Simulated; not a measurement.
Results of a calculation; reference values are marked as such.
The neon ion Ne4+, 6 electrons, occupied as [He] 2s2 2p1 3s1 (not the ground configuration). Code: a radial shooting solver on a logarithmic mesh with Libxc functionals. Model: scalar-relativistic Kohn-Sham, OLYP, spin-unpolarised, spherical densities, point nucleus.

Radial electron density D(r) = 4 pi r^2 rho(r):

```
   r/bohr * D(r) (the largest magnitude, 11, reaches the edge; | marks zero)
  0.01107 |   *
  0.01397 |     *
  0.01747 |        *
  0.02204 |            *
  0.02757 |                 *
  0.03477 |                        *
  0.04349 |                               *
  0.05441 |                                        *
  0.06862 |                                                *
  0.08585 |                                                     *
   0.1083 |                                                      *
   0.1355 |                                                 *
   0.1695 |                                        *
   0.2137 |                            *
   0.2674 |                   *
   0.3372 |               *
   0.4218 |                  *
   0.5278 |                      *
   0.6656 |                     *
   0.8327 |               *
     1.05 |        *
    1.314 |    *
    1.657 |   *
    2.073 |  *
    2.593 | *
     3.27 |*
    4.091 *
     5.16 *
```

D(r) has 2 maxima, at r = 0.101, 0.576 bohr, and minima at 0.334 bohr, inside which lie 2.14 electrons.

Time and hardware: the run behind this took 0.05 s of wall time on one thread (processor not recorded).
